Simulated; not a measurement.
Reactions of CH6BClOSi, SMILES `OB(Cl)C[SiH3]`.

Computed with an electronic-structure code on PBE0-D4/def2-TZVP structures; ΔE is electronic, products minus reactants. CBS: MP2 limit from def2 TZ/QZ plus the TZ coupled-cluster correction, frozen cores. This one scheme is used for every species. Double bonds are as drawn, so ΔE can hold a change between cis and trans. DFT in def2-TZVPP. Elements past krypton have def2 core potentials. For Br, Mo, Sn outer-core shells are correlated without core-valence functions, which leaves a few kJ/mol of doubt a bond. Scalar relativity is left out up to krypton. One conformer a species, not always the lowest.

```csv
reaction,CCSD(T)/CBS(def2) (kJ/mol)
`OB(Cl)C[SiH3]` + `[Br][SnH3]` → `OBC[SiH3]` + `[Cl][SnH2][Br]`,4
`OB(Cl)C[SiH3]` + `[CH3][Al]([F])[CH2]O` → `[CH3][Al]([SiH3])[CH2]O` + `OB(Cl)CF`,?
`OB(Cl)C[SiH3]` + NH₃ → `NCB(O)Cl` + SiH₄,108
`OB(Cl)C[SiH3]` + `CSC=O` → `CSB(O)Cl` + `O=CC[SiH3]`,-11
`OB(Cl)C[SiH3]` + `C=C[O][AlH][F]` → `C=COB(O)Cl` + `[F][AlH][CH2][SiH3]`,24
`OB(Cl)C[SiH3]` + `[O]=[Mo]([F])(=[S])[Cl]` → `FB(Cl)C[SiH3]` + `[O]=[Mo]([OH])(=[S])[Cl]`,11
`OB(Cl)C[SiH3]` + `O/C=C/BF` → `O/C=C/B(O)Cl` + `FBC[SiH3]`,?
`OB(Cl)C[SiH3]` + `CBN` → `CB(N)B(O)Cl` + `C[SiH3]`,35
`OB(Cl)C[SiH3]` + `C=C[Si](N)(O)[SiH3]` → `C=C[Si](O)([SiH3])[SiH3]` + `NCB(O)Cl`,176
`OB(Cl)C[SiH3]` + `O=C/C=C\O` → `O[B-]1(Cl)OC=CC=[O+]1` + `C[SiH3]`,?
```

Q: Fill in the missing values. (An estimate is asked.)

A: Computed: `OB(Cl)C[SiH3]` + `[CH3][Al]([F])[CH2]O` → `[CH3][Al]([SiH3])[CH2]O` + `OB(Cl)CF`: +315.6 kJ/mol; `OB(Cl)C[SiH3]` + `O/C=C/BF` → `O/C=C/B(O)Cl` + `FBC[SiH3]`: +9.1 kJ/mol; `OB(Cl)C[SiH3]` + `O=C/C=C\O` → `O[B-]1(Cl)OC=CC=[O+]1` + `C[SiH3]`: -99.3 kJ/mol.

Largest T1 diagnostic: 0.024, for `[O]=[Mo]([OH])(=[S])[Cl]`.

Wall times of runs on species here (4 to 16 atoms): PBE0-D4/def2-TZVPP single point (29 runs), 0.45 to 6 s each on 2 to 8 threads, plus one NVIDIA H100 GPU for 2 of the runs; PBE0-D4/def2-TZVP vibrational analysis (23 runs), 7.5 s to 3.6 min each on 2 to 8 threads, plus one NVIDIA H100 GPU for one of the runs. They ran on various AMD EPYC, Arm Neoverse and Intel Xeon processors (where recorded). Some hosts and some GPUs were shared, so the times are rough. The program was a development build.
